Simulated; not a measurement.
## Molecular dynamics of CH$_{7}$AlN$_{2}$OSi

Input file:

```yaml
crystal:
  periodic: [false, false, false]
  atoms:
    - { symbol: C, position_ang: [1.385508, -0.72751, -1.071988] }
    - { symbol: "N", position_ang: [0.717735, 0.264443, -0.548788] }
    - { symbol: Si, position_ang: [-0.324389, -0.035349, 0.967908] }
    - { symbol: "N", position_ang: [-0.92432, -1.644241, 1.26751] }
    - { symbol: O, position_ang: [-1.511522, 0.983936, 0.407584] }
    - { symbol: Al, position_ang: [-0.633619, 2.096718, -0.626118] }
    - { symbol: H, position_ang: [1.446981, -1.759446, -0.629564] }
    - { symbol: H, position_ang: [1.903937, -0.632999, -2.054658] }
    - { symbol: H, position_ang: [0.492902, 0.325315, 2.118271] }
    - { symbol: H, position_ang: [-0.202189, -2.294284, 1.649346] }
    - { symbol: H, position_ang: [-1.318572, -2.11552, 0.423835] }
    - { symbol: H, position_ang: [-1.360017, 2.459656, -1.898163] }
    - { symbol: H, position_ang: [0.347866, 3.04448, 0.009625] }
basis:
  gaussian: { orbitals: STO-3G }
hamiltonian:
  xc: r2scan
md:
  timestep: 1.0
  n_steps: 131
  ensemble: nvt_langevin
  temperature: 300.0
  initial_velocities: maxwell_boltzmann
  seed: 22465
  friction: 0.005
```

Run as:

```bash
$ dft run input.yaml --threads 1 --pin off --max-ram 2048MiB --backend cpu --events-out ev --progress --plain --runs-dir out
```

It starts from a partly relaxed structure (largest force component 0.68 eV/Å).

Output, in part (one step line in 5, the closing report, with atoms numbered from 0):

```
md step     0: t =     0.00 fs  T =   276.9 K  F+E_penalty+E_count = -20398.97198198 eV  E_kin = 0.465336 eV  (25 SCF iters)
md step     5: t =     5.00 fs  T =   202.7 K  F+E_penalty+E_count = -20398.80257848 eV  E_kin = 0.340539 eV  (29 SCF iters)
md step    10: t =    10.00 fs  T =   192.0 K  F+E_penalty+E_count = -20398.76752258 eV  E_kin = 0.322641 eV  (29 SCF iters)
md step    15: t =    15.00 fs  T =   330.9 K  F+E_penalty+E_count = -20398.98829289 eV  E_kin = 0.556045 eV  (29 SCF iters)
md step    20: t =    20.00 fs  T =   401.2 K  F+E_penalty+E_count = -20399.13839149 eV  E_kin = 0.674123 eV  (29 SCF iters)
md step    25: t =    25.00 fs  T =   415.9 K  F+E_penalty+E_count = -20399.12265710 eV  E_kin = 0.698869 eV  (29 SCF iters)
md step    30: t =    30.00 fs  T =   316.1 K  F+E_penalty+E_count = -20398.98824724 eV  E_kin = 0.531136 eV  (29 SCF iters)
md step    35: t =    35.00 fs  T =   353.0 K  F+E_penalty+E_count = -20399.04647489 eV  E_kin = 0.593192 eV  (26 SCF iters)
md step    40: t =    40.00 fs  T =   356.0 K  F+E_penalty+E_count = -20399.07168884 eV  E_kin = 0.598269 eV  (29 SCF iters)
md step    45: t =    45.00 fs  T =   330.4 K  F+E_penalty+E_count = -20399.03680291 eV  E_kin = 0.555233 eV  (30 SCF iters)
md step    50: t =    50.00 fs  T =   368.9 K  F+E_penalty+E_count = -20399.05919313 eV  E_kin = 0.619840 eV  (29 SCF iters)
md step    55: t =    55.00 fs  T =   326.1 K  F+E_penalty+E_count = -20398.97274397 eV  E_kin = 0.547952 eV  (29 SCF iters)
md step    60: t =    60.00 fs  T =   316.7 K  F+E_penalty+E_count = -20398.95828728 eV  E_kin = 0.532100 eV  (29 SCF iters)
md step    65: t =    65.00 fs  T =   300.0 K  F+E_penalty+E_count = -20398.90591531 eV  E_kin = 0.504166 eV  (29 SCF iters)
md step    70: t =    70.00 fs  T =   309.8 K  F+E_penalty+E_count = -20398.95787590 eV  E_kin = 0.520658 eV  (29 SCF iters)
md step    75: t =    75.00 fs  T =   312.9 K  F+E_penalty+E_count = -20398.98638911 eV  E_kin = 0.525722 eV  (29 SCF iters)
md step    80: t =    80.00 fs  T =   351.7 K  F+E_penalty+E_count = -20399.08857027 eV  E_kin = 0.590949 eV  (29 SCF iters)
md step    85: t =    85.00 fs  T =   251.7 K  F+E_penalty+E_count = -20398.88698651 eV  E_kin = 0.422983 eV  (29 SCF iters)
md step    90: t =    90.00 fs  T =   297.6 K  F+E_penalty+E_count = -20398.93447495 eV  E_kin = 0.500040 eV  (30 SCF iters)
md step    95: t =    95.00 fs  T =   319.0 K  F+E_penalty+E_count = -20398.94020714 eV  E_kin = 0.536106 eV  (29 SCF iters)
md step   100: t =   100.00 fs  T =   384.4 K  F+E_penalty+E_count = -20399.11829137 eV  E_kin = 0.645964 eV  (29 SCF iters)
md step   105: t =   105.00 fs  T =   313.3 K  F+E_penalty+E_count = -20399.00548077 eV  E_kin = 0.526495 eV  (29 SCF iters)
md step   110: t =   110.00 fs  T =   298.1 K  F+E_penalty+E_count = -20399.02587179 eV  E_kin = 0.500839 eV  (29 SCF iters)
md step   115: t =   115.00 fs  T =   312.5 K  F+E_penalty+E_count = -20398.99576996 eV  E_kin = 0.525044 eV  (29 SCF iters)
md step   120: t =   120.00 fs  T =   367.7 K  F+E_penalty+E_count = -20399.07130575 eV  E_kin = 0.617938 eV  (28 SCF iters)
md step   125: t =   125.00 fs  T =   256.9 K  F+E_penalty+E_count = -20398.88691193 eV  E_kin = 0.431735 eV  (29 SCF iters)
md step   130: t =   130.00 fs  T =   301.2 K  F+E_penalty+E_count = -20399.03375307 eV  E_kin = 0.506130 eV  (29 SCF iters)
md step   131: t =   131.00 fs  T =   317.3 K  F+E_penalty+E_count = -20399.06618482 eV  E_kin = 0.533255 eV  (26 SCF iters)
Total energy: -20399.06619277 eV, -749.6518556005 hartree
Atom 0 at     1.516111    -0.380716    -1.037673 Å, force    -0.605702     0.136326     0.786967 eV/Å
Atom 1 at     0.747354     0.396444    -0.317614 Å, force    -0.521942    -0.364749     0.211203 eV/Å
Atom 2 at    -0.542829    -0.172113     1.029169 Å, force    -0.136326    -0.036336    -0.891624 eV/Å
Atom 3 at    -1.364889    -1.631097     0.628946 Å, force     0.625928    -0.386379     0.538993 eV/Å
Atom 4 at    -1.526929     1.085241     0.586721 Å, force     0.558518     0.421416     0.165210 eV/Å
Atom 5 at    -0.391811     2.046594    -0.420911 Å, force    -0.432204    -0.465104    -0.424724 eV/Å
Atom 6 at     1.544279    -1.474451    -0.894559 Å, force     0.165514    -0.254627     0.254809 eV/Å
Atom 7 at     2.205075    -0.026734    -1.813435 Å, force    -0.026746     0.460487    -0.530663 eV/Å
Atom 8 at     0.225232    -0.154334     2.287896 Å, force    -0.115936    -0.468533    -0.361611 eV/Å
Atom 9 at    -1.214595    -2.614768     0.920533 Å, force     0.400768     0.441324     0.291433 eV/Å
Atom 10 at    -2.293670    -1.570515     0.206452 Å, force    -0.381676     0.384465    -0.384620 eV/Å
Atom 11 at    -1.072744     2.226647    -1.755095 Å, force     0.309114    -0.065287    -0.086024 eV/Å
Atom 12 at     0.421194     3.171382     0.106813 Å, force     0.160689     0.196998     0.430652 eV/Å
Dipole moment:     0.266697    -0.871942     0.207193 e Å
```

All steps were run. A run of 0.13 ps of so small a system gives no equilibrium averages. Limits of this set-up: minimal basis.

The same pairs are bonded in the first frame and the last. Pairs count as bonded within 1.25 times the sum of covalent radii (0.12 Å more for H–H).

Last frame:

```xyz
13
Properties=species:S:1:pos:R:3
C 1.516 -0.381 -1.038
N 0.747 0.396 -0.318
Si -0.543 -0.172 1.029
N -1.365 -1.631 0.629
O -1.527 1.085 0.587
Al -0.392 2.047 -0.421
H 1.544 -1.474 -0.895
H 2.205 -0.027 -1.813
H 0.225 -0.154 2.288
H -1.215 -2.615 0.920
H -2.294 -1.571 0.206
H -1.073 2.227 -1.755
H 0.421 3.171 0.107
```

Time of the run: 13 min on 1 thread of Arm Neoverse V1, on a shared host, peak memory 0.13 GiB.
